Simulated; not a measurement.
Reactions of H3InS2 (`[SH][InH][SH]`).

Computed with an electronic-structure code on PBE0-D4/def2-TZVP structures; ΔE is electronic, products minus reactants. CCSD(T)/CBS adds triple-zeta CCSD(T) − MP2 to the extrapolated MP2 energy (def2 sets, frozen cores). This one scheme is used for every species, atoms too. No spin–orbit coupling; open shells (•) take unrestricted orbitals. def2 core potentials past Kr. For Br, Ge, Hf, In outer-core shells are correlated without core-valence functions, so the limit isn't a true one: a few kJ/mol of doubt a bond, and 10 to 20 or more in all where bonds break to atoms. Scalar relativity is left out up to krypton. Each species was taken in one conformer, which may not be the lowest.

(1) Order these by ΔE at CCSD(T)/CBS, lowest first. (Estimate.)
A. `[SH][InH][SH]` + `[Cl][GeH]([Cl])[Br]` → `[SH][In]([SH])[Br]` + `[Cl][GeH2][Cl]`
B. `[SH][InH][SH]` + CH₄ → `[CH3][InH][SH]` + H₂S
C. `[SH][InH][SH]` → H• + `[SH][In][SH]`•
D. `[SH][InH][SH]` + `[CH3][Hf]([OH])([OH])[OH]` → `[CH3][InH][SH]` + `[OH][Hf]([OH])([OH])[SH]`
E. `[SH][InH][SH]` + H–F → `[F][InH][SH]` + H₂S
F. `[SH][InH][SH]` + `[CH3]`• → `[SH][In][SH]`• + CH₄
G. `[SH][InH][SH]` + `CN(C)[SiH](N)F` → `C[N](C)[InH][SH]` + `N[SiH](F)S`
H. `[SH][InH][SH]` + `CNC` → `C[N](C)[InH][SH]` + H₂S

Largest T1 diagnostic: 0.018, for `[SH][In][SH]`•.

Results:

(1) F (-164.2 kJ/mol), A (-59.4 kJ/mol), D (-24.3 kJ/mol), E (+28.8 kJ/mol), H (+77.8 kJ/mol), G (+86.6 kJ/mol), B (+115.5 kJ/mol), C (+308.1 kJ/mol).

Wall times of runs on species here (2 to 15 atoms): PBE0-D4/def2-TZVP relaxation (17 runs), 0.6 to 96 s each on 2 to 4 threads, plus one NVIDIA H100 GPU for 2 of the runs; PBE0-D4/def2-TZVP vibrational analysis (14 runs), 1.2 s to 2 min each on 2 to 4 threads. They ran on various AMD EPYC, Arm Neoverse and Intel Xeon processors (where recorded). Some hosts and some GPUs were shared, and the program was a development build.
